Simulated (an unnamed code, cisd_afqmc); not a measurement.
Species: CH2BrF, charge 0, singlet. CH2BrF (SMILES FCBr).
B3LYP-D3(BJ)/def2-TZVP minimum from the unnamed code:
```xyz
5

F     -1.8086     0.8720    -0.1203
C     -1.1928    -0.3299     0.0514
Br     0.7524    -0.1183     0.0147
H     -1.4463    -0.7339     1.0269
H     -1.4520    -0.9932    -0.7682
```

Atomisation energy term by term, kcal/mol (programs: unnamed code, cisd_afqmc). Open shells are spin-unrestricted; no spin-orbit coupling. Cores are frozen in correlated methods (noble-gas shells, and filled d and f shells in the p block). No relativity. AFQMC/CISD: phaseless, guided by CISD from CCSD amplitudes; bars are statistical, one sigma. Outlying blocks are dropped, and bars are widened where a walk drifts. Over all cases where full CI ran beside it in this data, AFQMC minus full CI had a median of +0.1 mEh and passed +0.4 mEh in a tenth of the cases. CBS(X,Y): correlation extrapolated as X^-3, Hartree-Fock from the larger set (Q,5: extrapolated as (X+1)exp(-9√X)). A bracket is a step between two methods taken in the basis named. Where a partner has so few electrons that a lower coupled-cluster level is exact, that level stands in. Spin-orbit terms, left out, reach several kcal/mol for Br and I, and more for heavier atoms.

```json
[
 {"term": "Hartree-Fock", "basis": "CBS(cc-pVQZ,cc-pV5Z)", "kcal/mol": "271.90"},
 {"term": "CCSD correlation", "basis": "CBS(cc-pVQZ,cc-pV5Z)", "kcal/mol": "108.43"},
 {"term": "(T)", "basis": "CBS(cc-pVQZ,cc-pV5Z)", "kcal/mol": "8.45"},
 {"term": "CCSDT(Q) - CCSD(T)", "basis": "cc-pVDZ", "kcal/mol": "0.45"},
 {"term": "minus zero-point energy", "basis": "B3LYP-D3(BJ)/def2-TZVP, harmonic", "kcal/mol": "-19.01"},
 {"term": "sum: D0", "basis": "", "kcal/mol": "370.2"}
]
```

The step beyond CCSD(T) by other levels: AFQMC/CISD in cc-pVDZ 0.40 ± 0.33; AFQMC/CISD in cc-pVTZ 0.30 ± 0.26 kcal/mol.
